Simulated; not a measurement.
Worked example: the step energy

An elementary step of CH9NSSi, singlet (SiH₄S ([SiH3][SH]) + CH₅N ([CH3][NH2]) → CH₇NSi ([CH3][NH][SiH3]) + H₂S; Si–S, H–N broken or loosened, Si–N, S–H formed or tightened). “Start” and “end” are the PBE0-D4/def2-TZVP structures reached by relaxing down either side of its saddle point, with the molecules still in contact.

Computed with an electronic-structure code (basis: def2-TZVPP and def2-QZVPP); correlated methods freeze the cores.

Energies in eV:

| quantity | end | start |
| --- | --- | --- |
| Hartree–Fock, triple zeta (X = 3) | -21336.22410 | -21336.28535 |
| Hartree–Fock, quadruple zeta (X = 4) | -21336.92500 | -21336.97086 |
| MP2 correlation, X = 3 | -19.64885 | -19.77279 |
| MP2 correlation, X = 4 | -21.07115 | -21.22058 |
| CCSD(T) correlation, X = 3 | -22.18926 | -22.29916 |

Q: Work out the step energy at the basis limit: extrapolate Hartree–Fock as E(X) = E∞ + A exp(−7.88 √X) and the MP2 correlation as E(X) = E∞ + B X^−2.97 (the exponents that Neese and Valeev fitted for def2-TZVPP and QZVPP), then add CCSD(T) − MP2 in triple zeta.

A: Each step is linear, so take the differences first (end − start): Hartree–Fock 0.06125 (X = 3) and 0.04586 (X = 4); MP2 correlation 0.12394 and 0.14943; CCSD(T) correlation 0.10990.
Two points give E∞ = E(4) + w [E(4) − E(3)], with w = 1/(exp(7.88 (2 − √3)) − 1) = 0.1377 for Hartree–Fock and w = 1/((4/3)^2.97 − 1) = 0.7407 for the correlation.
Hartree–Fock: 0.04586 + 0.1377 × (-0.01539) = 0.0437 eV.
MP2 correlation: 0.14943 + 0.7407 × 0.02549 = 0.1683 eV.
CCSD(T) − MP2: 0.10990 − 0.12394 = -0.0140 eV.
Sum: 0.0437 + 0.1683 + (-0.0140) = 0.1980 eV, or 4.57 kcal/mol. Plain CCSD(T) in triple zeta gives 0.1711 eV, so the larger basis shifts the result by 0.0269 eV.

T1 diagnostic: at most 0.011.

Labels in which every atom is bracketed show which atoms are joined, not bond orders.

For scale, one of the runs: CCSD(T)/def2-TZVPP, 272 basis functions, launched by `dft run in.yaml --threads 8 --pin off --events-out ev --progress --plain --max-ram 19148MiB`. Time: 58 s of wall clock on 8 CPU threads of an AMD EPYC 7R43; the host was shared. Peak host memory: 6.9 GiB.
